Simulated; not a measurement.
Reactions of `C[SiH](F)CS`.

Calculated with an electronic-structure code (gas phase, PBE0-D4/def2-TZVP geometries, no zero-point term in ΔE). CBS: MP2 limit from def2 TZ/QZ plus the TZ coupled-cluster correction, frozen cores. This one scheme is used for every species. Functionals use def2-TZVPP. For Ge outer-core shells are correlated without core-valence functions, which leaves a few kJ/mol of doubt a bond. Scalar relativity is left out up to krypton. Each species was taken in one conformer, which may not be the lowest.

```tsv
reaction	CCSD(T)/CBS(def2) (eV)
`C[SiH](F)CS` + H–F → `FCS` + `C[SiH2]F`	?
`C[SiH](F)CS` + `C[SiH2][AlH][OH]` → `O[SiH](F)CS` + `[CH3][AlH][SiH2]C`	0.42
`C[SiH](F)CS` + `O[SiH]` → `CO[SiH]` + `F[SiH2]CS`	1.08
`C[SiH](F)CS` + `BC` → `BC[SiH](C)F` + CH₃SH	-0.17
`C[SiH](F)CS` + `NC[S][GeH3]` → `C[SiH](F)CN` + `SC[S][GeH3]`	0.27
`C[SiH](F)CS` + `O[SiH2]O` → `C[SiH](F)O[SiH2]O` + CH₃SH	-1.34
`C[SiH](F)CS` + `[SH][GeH3]` → `SC[S][GeH3]` + `C[SiH2]F`	0.60
`C[SiH](F)CS` + `N=C=O` → `C[SiH](F)N=C=O` + CH₃SH	-1.07
`C[SiH](F)CS` + CH₃NH₂ → `CN[SiH](C)F` + CH₃SH	?
`C[SiH](F)CS` + `[CH3][Al]([F])[SH]` → `C[S][Al]([CH3])[F]` + `F[SiH2]CS`	?
```

(1) Fill in the missing values. (An estimate is asked.)

Largest T1 diagnostic: 0.018, for `N=C=O`.

## Answers

(1) The calculation gave: `C[SiH](F)CS` + H–F → `FCS` + `C[SiH2]F`: +0.98 eV; `C[SiH](F)CS` + CH₃NH₂ → `CN[SiH](C)F` + CH₃SH: -0.70 eV; `C[SiH](F)CS` + `[CH3][Al]([F])[SH]` → `C[S][Al]([CH3])[F]` + `F[SiH2]CS`: +0.79 eV.

Wall times of runs on species here (2 to 13 atoms): PBE0-D4/def2-TZVPP single point (25 runs), 0.15 to 4.2 s each on 2 to 4 threads, plus one NVIDIA H100 GPU for one of the runs; PBE0-D4/def2-TZVP vibrational analysis (19 runs), 1.2 s to 3.5 min each on 2 to 4 threads. They ran on various AMD EPYC, Arm Neoverse and Intel Xeon processors (where recorded). Some hosts and some GPUs were shared, and the program was a development build.
